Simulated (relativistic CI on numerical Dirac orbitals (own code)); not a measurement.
# Electric-dipole transitions in Mc86+

These numbers are calculated, not measured: Dirac-Coulomb-Breit CI, separate exchange-only KLI orbitals for each configuration, model QED, unscaled Slater integrals (own radial code, finite nucleus).

CI space (outside the closed core [Ar]): 3d¹⁰4s, 3d¹⁰4p, 3d¹⁰4d, 3d¹⁰4f, 3d¹⁰5s, 3d¹⁰5p, 3d⁹4s², 3d¹⁰5d, 3d¹⁰5f, 3d⁹4p², 3d⁸4s4p², 3d¹⁰5g, 3d⁹4s4p, 3d⁹4p4d, 3d¹⁰6s, 3d⁸4s4d², 3d⁹4p4f, 3d¹⁰6p, 3d⁸4s4f², 3d¹⁰6d, 3d⁹4d², 3d¹⁰6f, 3d⁹4s4d, 3d⁹4d4f, 3d¹⁰7s, 3d⁹4s4f, 3d⁹4f², 3d¹⁰8s, 3d⁸4s²4p, 3d⁸4s²4d, 3d⁹4s5s, 3d⁸4s²4f, 3d⁹4s5p, 3d⁸4s4p4d, 3d⁹4s5d, 3d⁸4s4p4f. Levels of other configurations are missing.

```csv
λ vac (Å),Lower,Upper,A (s⁻¹),E lower (10³ cm⁻¹),E upper (10³ cm⁻¹)
1.8217,3d¹⁰4s ²S1/2 [1],3d⁹4s4f ²P°3/2 [188],2.61e+15,0.0,54894.2
1.8218,3d¹⁰4p ²P°1/2 [2],3d⁹4p4f ²P1/2 [211],2.73e+15,1744.8,56636.0
1.8221,3d¹⁰4s ²S1/2 [1],3d⁹4s4f ²P°1/2 [187],2.72e+15,0.0,54882.4
1.8238,3d¹⁰4p ²P°1/2 [2],3d⁹4p4f ²D3/2 [210],2.77e+15,1744.8,56576.3
1.9514,3d¹⁰4p ²P°3/2 [3],3d⁹4p4f ²S1/2 [344],2.49e+15,11028.3,62273.3
1.9523,3d¹⁰4s ²S1/2 [1],3d⁹4s4f ²P°1/2 [133],2.42e+15,0.0,51222.0
1.9530,3d¹⁰4p ²P°3/2 [3],3d⁹4p4f ²D5/2 [343],2.49e+15,11028.3,62232.3
1.9532,3d¹⁰4p ²P°3/2 [3],3d⁹4p4f ²P3/2 [342],2.41e+15,11028.3,62227.1
1.9533,3d¹⁰4s ²S1/2 [1],3d⁹4s4f ²P°3/2 [132],2.48e+15,0.0,51196.4
1.9544,3d¹⁰4p ²P°1/2 [2],3d⁹4p4f ²D3/2 [172],2.51e+15,1744.8,52912.4
1.9548,3d¹⁰4p ²P°1/2 [2],3d⁹4p4f ²P1/2 [171],2.52e+15,1744.8,52901.2
4.0154,3d¹⁰4p ²P°3/2 [3],3d¹⁰5d ²D5/2 [17],7.36e+13,11028.3,35932.3
4.2389,3d¹⁰4d ²D3/2 [4],3d¹⁰5f ²F°5/2 [19],1.39e+14,13427.1,37018.3
4.4923,3d¹⁰4d ²D5/2 [5],3d¹⁰5f ²F°7/2 [21],1.51e+14,15045.6,37306.0
4.8891,3d¹⁰4f ²F°5/2 [6],3d¹⁰5g ²G7/2 [22],2.55e+14,17453.2,37906.8
4.9839,3d¹⁰4f ²F°7/2 [7],3d¹⁰5g ²G9/2 [23],2.59e+14,17978.6,38043.2
5.6622,3d¹⁰4p ²P°3/2 [3],3d¹⁰5s ²S1/2 [8],1.09e+14,11028.3,28689.4
8.4171,3d¹⁰5d ²D5/2 [17],3d¹⁰6f ²F°7/2 [64],3.78e+13,35932.3,47812.9
8.4536,3d⁹4s4p ⁴D°5/2 [12],3d⁹4s4d ⁴D5/2 [50],2.95e+13,34382.7,46212.0
8.4724,3d⁹4s4p ⁴D°5/2 [12],3d⁹4s4d ²G7/2 [49],2.33e+13,34382.7,46185.7
8.4737,3d⁹4s4p ²F°7/2 [13],3d⁹4s4d ²F7/2 [54],2.21e+13,34507.2,46308.4
8.4769,3d⁹4s4p ²F°5/2 [14],3d⁹4s4d ²F5/2 [55],3.04e+13,34523.6,46320.4
8.4785,3d⁹4p² ²D5/2 [18],3d⁹4p4d ²D°5/2 [81],5.70e+13,36321.9,48116.5
8.4855,3d⁹4s4p ²F°5/2 [14],3d⁹4s4d ²F7/2 [54],3.32e+13,34523.6,46308.4
8.5113,3d⁹4p² ²D5/2 [18],3d⁹4p4d ²F°7/2 [79],5.44e+13,36321.9,48071.1
8.5120,3d⁹4s4p ²F°5/2 [25],3d⁹4s4d ²G7/2 [118],5.66e+13,38826.8,50574.9
8.5142,3d⁹4p² ²D3/2 [28],3d⁹4p4d ²F°5/2 [158],5.65e+13,40657.2,52402.3
8.5207,3d⁹4s4p ²F°7/2 [13],3d⁹4s4d ²G9/2 [51],5.66e+13,34507.2,46243.3
8.5599,3d¹⁰4p ²P°1/2 [2],3d¹⁰4d ²D3/2 [4],4.09e+13,1744.8,13427.1
8.9127,3d⁹4s4p ⁴F°9/2 [31],3d⁹4p² ⁴F9/2 [189],3.01e+13,43702.8,54922.7
8.9641,3d⁹4s² ²D5/2 [10],3d⁹4s4p ²D°5/2 [38],4.86e+13,32866.7,44022.3
8.9694,3d⁹4s² ²D3/2 [20],3d⁹4s4p ²D°3/2 [84],4.96e+13,37184.0,48333.1
8.9741,3d⁹4s4p ⁴D°5/2 [12],3d⁹4p² ⁴D7/2 [39],2.61e+13,34382.7,45525.8
8.9881,3d⁹4s² ²D5/2 [10],3d⁹4s4p ²P°3/2 [37],4.97e+13,32866.7,43992.5
8.9939,3d⁹4s² ²D3/2 [20],3d⁹4s4p ²F°5/2 [83],4.88e+13,37184.0,48302.7
9.0010,3d⁹4s² ²D5/2 [10],3d⁹4s4p ²F°7/2 [36],4.92e+13,32866.7,43976.6
9.0519,3d⁹4s4d ²G9/2 [51],3d⁹4p4d ²H°11/2 [225],5.23e+13,46243.3,57290.7
9.0592,3d⁹4s4p ²F°7/2 [13],3d⁹4p² ²G9/2 [40],2.12e+13,34507.2,45545.7
9.0676,3d¹⁰4s ²S1/2 [1],3d¹⁰4p ²P°3/2 [3],3.61e+13,0.0,11028.3
9.1277,3d⁹4s4d ⁴G11/2 [60],3d⁹4p4d ⁴H°13/2 [235],3.67e+13,47757.1,58712.7
9.1357,3d⁹4s4p ²F°7/2 [36],3d⁹4p² ⁴F9/2 [189],3.82e+13,43976.6,54922.7
17.873,3d¹⁰5p ²P°1/2 [9],3d¹⁰5d ²D3/2 [16],1.30e+13,29534.0,35129.1
18.968,3d¹⁰5s ²S1/2 [8],3d¹⁰5p ²P°3/2 [11],1.08e+13,28689.4,33961.4
24.892,3d¹⁰4p ²P°3/2 [3],3d¹⁰4d ²D5/2 [5],2.43e+12,11028.3,15045.6
50.738,3d¹⁰5p ²P°3/2 [11],3d¹⁰5d ²D5/2 [17],8.30e+11,33961.4,35932.3
```

Terms are leading LS components. Brackets give the number of a level in order of energy, since labels repeat. The list gives strong lines, with weight on those to low levels, without lines whose two gauges differ by over a factor of 2.5, among the lowest 400 of 4281 levels, so that lines to higher ones, which can be the strongest, are missing. Levels whose partners in the same complex of configurations lie outside the list can be far off, and so can their lines. Rates are taken at the computed energies, electric ones in the length gauge.

At this charge energies of transitions that change n are usually good to better than 1 %, and those within a shell (Δn = 0) to a few per cent.

LS names give the leading component of a level, which can be under half, so a name can repeat, a term be missing and a line seem to break the LS rules.

The calculation behind this took 5.9 s of wall time on one thread (processor not recorded).
